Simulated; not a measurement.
All-electron atom: At2+ in [Hg] 6p3. Calculated with a radial shooting solver on a logarithmic mesh with Libxc functionals: Dirac Kohn-Sham, PBE, spin-unpolarised, spherical densities, point nucleus; open shells fill j = l - 1/2 first.

Unscreened Slater integrals over Kohn-Sham orbitals (cm^-1). Large and small components are both included. Empty in this configuration: 7s1/2.

| integral | value |
|---|---|
| F0(6p3/2,6p3/2) | 80912 |
| F2(6p3/2,6p3/2) | 44277 |
| F0(6p3/2,6p1/2) | 85040 |
| G2(6p3/2,6p1/2) | 44861 |
| F0(6p3/2,6s1/2) | 89813 |
| G1(6p3/2,6s1/2) | 53477 |
| F0(6p3/2,5d5/2) | 99363 |
| F2(6p3/2,5d5/2) | 31435 |
| G1(6p3/2,5d5/2) | 10605 |
| G3(6p3/2,5d5/2) | 9541.3 |
| F0(6p3/2,7s1/2) | 53621 |
| G1(6p3/2,7s1/2) | 7624.6 |
| F0(6p1/2,6p1/2) | 90179 |
| F0(6p1/2,6s1/2) | 96299 |
| G1(6p1/2,6s1/2) | 65017 |
| F0(6p1/2,5d5/2) | 109180 |
| G3(6p1/2,5d5/2) | 14264 |
| F0(6p1/2,7s1/2) | 54573 |
| G1(6p1/2,7s1/2) | 5259.1 |
| F0(6s1/2,6s1/2) | 104310 |
| F0(6s1/2,5d5/2) | 122860 |
| G2(6s1/2,5d5/2) | 24975 |
| F0(6s1/2,7s1/2) | 55698 |
| G0(6s1/2,7s1/2) | 2991.5 |
| F0(5d5/2,5d5/2) | 174190 |
| F2(5d5/2,5d5/2) | 91743 |
| F4(5d5/2,5d5/2) | 61733 |
| F0(5d5/2,7s1/2) | 58554 |
| G2(5d5/2,7s1/2) | 2945.0 |
| F0(7s1/2,7s1/2) | 45021 |

Timing: the calculation behind this took 0.29 s (wall time) on one thread (processor not recorded).
